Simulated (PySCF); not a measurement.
Series: molecular n-dopants and donors. All species are isolated molecules in the gas phase. Each species was relaxed from one start; no search for lower structures was made at this level. Strings in code marks are SMILES.

All values below come from PBE0-D3(BJ)/def2-SVP // B3LYP-D3(BJ)/def2-SVP run with PySCF 2.14.0. All candidates: neutral, multiplicity 1. Excitations are Tamm–Dancoff values on a coarser integration grid. The basis has no diffuse functions, so Rydberg states are missing or too high.

```yaml
hole reorganisation energy (four-point): 0.277 eV
brightest of the four lowest singlets (TDA): 3.77 eV
adiabatic ionisation energy (no zero-point term): 6.22 eV
```

### Question
Name which member has these values.
A. dihydrodimethylphenazine `CN1c2ccccc2N(C)c2ccccc21`
B. TTF `C1=CSC(=C2SC=CS2)S1`
C. dipyranylidene `C1=CC(=C2C=COC=C2)C=CO1`

### Answer
B, TTF `C1=CSC(=C2SC=CS2)S1`. The others give dipyranylidene `C1=CC(=C2C=COC=C2)C=CO1`: 0.371 eV, 4.49 eV, 6.01 eV; dihydrodimethylphenazine `CN1c2ccccc2N(C)c2ccccc21`: 0.334 eV, 4.05 eV, 5.98 eV
